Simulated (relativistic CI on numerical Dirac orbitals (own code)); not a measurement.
**Sensitivity of the levels of Cm27+ to α and to the nuclear radius**

Computed by Dirac-Coulomb-Breit CI, KLI orbitals optimised for each configuration, derivatives by finite differences, unscaled Slater integrals, QED left out (own radial code, finite nucleus).

CI space (outside the closed core [Kr] 4d10 4f14): 5s2 5p6 5d, 5s2 5p6 5f, 5s2 5p5 5d2, 5s2 5p6 6s, 5s 5p6 5d2, 5s2 5p5 5d 5f, 5s2 5p6 6p. Double excitations out of closed p, d and f shells are left out; levels of such configurations are missing from the list, as are those of other unlisted configurations, and high levels can miss mixing partners.

With x = (α/α₀)² − 1 an excitation energy changes as ω = ω₀ + qx; K = 2q/ω₀ is the relative enhancement. Terms are leading LS components, so labels can repeat. The field-shift factor is F = δν/δ⟨r²⟩ for the transition from the lowest level.

Lowest level 5s2 5p6 5d 2D_3/2.

```csv
Level,ω₀ (cm⁻¹),q (cm⁻¹),F (GHz/fm²)
5s2 5p6 5d 2D_5/2,121109,122400,15.9
5s2 5p5 5d2 4D°_3/2,893137,46530,51.9
5s2 5p5 5d2 4D°_1/2,895121,55930,52.5
5s2 5p5 5d2 4F°_5/2,912546,49280,52.8
5s2 5p5 5d2 2G°_7/2,923074,45260,52.3
5s2 5p5 5d2 2P°_3/2,960903,54670,53.7
5s2 5p5 5d2 4D°_5/2,1000009,165300,67.1
5s2 5p5 5d2 4G°_9/2,1018878,166300,68
5s2 5p5 5d2 4D°_7/2,1019848,170100,68.4
5s2 5p5 5d2 4D°_3/2,1030098,170300,67.1
5s2 5p5 5d2 4P°_5/2,1032798,169600,68.2
5s2 5p5 5d2 2H°_11/2,1041581,169700,69.5
5s2 5p5 5d2 2G°_7/2,1045254,166300,68.3
```

At this charge energies of transitions that change n are usually good to better than 1 %, and those within a shell (Δn = 0) to a few per cent.

**Question.** Which transition from the lowest level has the largest |K|?

**Answer.** 5s2 5p6 5d 2D_5/2 at 121109 cm⁻¹, K = 2.02.
